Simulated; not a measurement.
Values are calculated unless marked as measured or tabulated.
Tl, configuration [Hg] 6p1.

Code: a radial shooting solver on a logarithmic mesh with Libxc functionals. Model: non-relativistic Kohn-Sham, TPSS, spin-polarised, spherical densities, point nucleus; open shells are filled with parallel spins first (spin-orbit coupling, left out, can overturn this in heavy ions); meta-GGA in the generalised Kohn-Sham scheme; relativity is left out, which matters for an element this heavy.

Energy parts (eV):
part                       energy
total                  -516070.59
kinetic                 515948.88
electron-nucleus      -1228517.95
Hartree                 206172.23
exchange-correlation     -9673.75

Orbitals (lengths in bohr, moments of r in powers of bohr; r(max) is where P^2 peaks; r(90%) holds 90 % of the orbital's charge):
orbital  occ.  eigenvalue (eV)   <1/r>      <r>   r(max)  r(90%)
1s up       1        -77040.99   80.46  0.01868  0.01240  0.0332
1s down     1        -77040.98   80.46  0.01868  0.01240  0.0332
2s up       1        -12937.14   18.96  0.07861  0.06734   0.120
2s down     1        -12937.14   18.96  0.07861  0.06734   0.120
2p up       3        -12447.51   19.00  0.06642  0.05223   0.107
2p down     3        -12447.51   19.00  0.06642  0.05223   0.107
3s up       1        -3066.212   7.369   0.1979   0.1836   0.288
3s down     1        -3066.210   7.369   0.1979   0.1836   0.288
3p up       3        -2834.479   7.322   0.1884   0.1726   0.280
3p down     3        -2834.475   7.322   0.1884   0.1726   0.280
3d up       5        -2403.601   7.255   0.1644   0.1356   0.254
3d down     5        -2403.598   7.255   0.1644   0.1356   0.254
4s up       1        -669.3791   3.238   0.4335   0.4081   0.619
4s down     1        -669.3750   3.238   0.4335   0.4081   0.619
4p up       3        -568.0619   3.150   0.4368   0.4069   0.631
4p down     3        -568.0571   3.150   0.4368   0.4069   0.631
4d up       5        -381.8257   2.973   0.4424   0.3985   0.657
4d down     5        -381.8202   2.973   0.4424   0.3985   0.657
4f up       7        -130.9945   2.650   0.4574   0.3535   0.725
4f down     7        -130.9873   2.650   0.4574   0.3535   0.725
5s up       1        -104.2427   1.361   0.9762   0.8955    1.39
5s down     1        -104.2284   1.361   0.9761   0.8956    1.39
5p up       3         -71.0445   1.253    1.052   0.9439    1.52
5p down     3         -71.0288   1.253    1.052   0.9440    1.52
5d up       5         -18.3292  0.9652    1.361    1.101    2.08
5d down     5         -18.2513  0.9685    1.354    1.101    2.06
6s up       1          -7.7492  0.4418    2.844    2.383    4.21
6s down     1          -7.0382  0.4457    2.835    2.354    4.23
6p up       1          -2.7807  0.3304    3.802    3.023    5.84
6p down     0          -2.1121  0.3220    3.931    3.030    6.11

The highest occupied level is 6p up at -2.781 eV. Spin moment in Bohr magnetons: 1. Summed over all electrons, <r^2> = 74.71 bohr^2, which gives a Langevin (diamagnetic) susceptibility term of -59.2 x 10^-6 cm^3/mol. The density falls to 0.001 e/bohr^3 at r = 4.79 bohr. The spin density at the nucleus is -0.6326 e/bohr^3 (1s -0.0093, 2s 0.0082, 3s 0.0102, 4s 0.0038, 5s 0.0319, 6s -0.6773). Virial ratio -V/T = 2.00024. The electron density at the nucleus is 3.818e+05 e/bohr^3.

Timing: the calculation behind this took 0.25 s on one thread (processor not recorded).
